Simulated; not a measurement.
Question: Coulomb parameter of the 3d shell of the chromium ion Cr2+ in the model configuration [Ar] 3d2.5 4p1.5, as a second difference U = [E(n + 0.5) + E(n - 0.5) - 2 E(n)] / (0.5)^2 with all orbitals relaxed. "Bare": the charge of the atom changes with n. "Screened": the 4p shell takes up the change at fixed total charge, which measures U(3d,3d) + U(4p,4p) - 2 U(3d,4p). All-electron calculation, Dirac Kohn-Sham, LDA (Slater exchange, Perdew-Wang correlation), spin-unpolarised, spherical densities, finite nucleus; open shells are shared between the two j in proportion to 2j + 1; Fermi nuclear charge, rms radius 3.6452 fm. Program: a radial shooting solver on a logarithmic mesh with Libxc functionals. Estimate both.

Answer: U(bare) = 16.682 eV, U(screened by 4p) = 5.379 eV.

Cost: 5 timed runs behind this needed 0.08 s of wall time each, on one thread (processor not recorded).
